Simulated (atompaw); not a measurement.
## Cd: PAW (atompaw) pseudisation with PBEsol, scalar-relativistic reference atom.

cadmium (Cd), PAW, made with atompaw 4.2.0.5 (PBEsol, scalar-relativistic). Core [Kr], reference 4d10 5s2 5p0. Waves: 5s (bound): rc 2.15 bohr; 5s channel at 1.25 Ry: rc 3.00 bohr; 5p (bound, empty): rc 3.00 bohr; 5p channel at 2.35 Ry: rc 3.00 bohr; 4d (bound): rc 1.45 bohr; 4d channel at 1.15 Ry: rc 3.00 bohr. Local part: ultrasoft scheme with l = 3 at 0 Ry, radius 2.50 bohr. Core correction: smooth core density matched at 1.70 bohr. Augmentation charge: sinc compensation charge, radius 2.60 bohr; PAW radius 3.00 bohr; waves and projectors: custom rrkj gramschmidtortho.

Task: Is a potential produced?

Result: No. atompaw 4.2.0.5 stopped with "atompaw: The overlap operator has at least one negative eigenvalue!": the overlap operator built from these waves and projectors is not positive definite.

The atompaw run behind this lasted 4.3 s of wall time on one thread (processor not recorded).
